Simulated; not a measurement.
ScMe3 (C3H9Sc). Total charge 0; singlet. Geometry PBE0-D4/def2-SVP; atoms count from 1.

```xyz
13

Sc   -0.002    0.001    0.000
C     0.512    0.131    2.115
H     1.602    0.216    2.288
H     0.166   -0.760    2.674
H     0.035    1.002    2.605
C    -2.093   -0.067   -0.615
H    -2.337   -1.021   -1.122
H    -2.337    0.733   -1.341
H    -2.797    0.037    0.232
C     1.579   -0.058   -1.500
H     1.194   -0.079   -2.537
H     2.223   -0.951   -1.377
H     2.255    0.816   -1.421
```

Question: Estimate the Mulliken populations from the PBE0/def2-TZVP orbitals of the program.

Answer: 
| atom | charge (e) | d electrons |
| --- | --- | --- |
| Sc1 | 1.13 | 1.15 |
| C2 | -0.77 | – |
| H3 | 0.14 | – |
| H4 | 0.13 | – |
| H5 | 0.13 | – |
| C6 | -0.77 | – |
| H7 | 0.13 | – |
| H8 | 0.13 | – |
| H9 | 0.14 | – |
| C10 | -0.77 | – |
| H11 | 0.14 | – |
| H12 | 0.13 | – |
| H13 | 0.13 | – |
Mulliken values depend strongly on the basis.

Question: And the Mayer bond orders between heavy atoms (over 0.3)?

Answer: Sc1–C2 0.87 (2.18 Å); Sc1–C6 0.87 (2.18 Å); Sc1–C10 0.87 (2.18 Å).
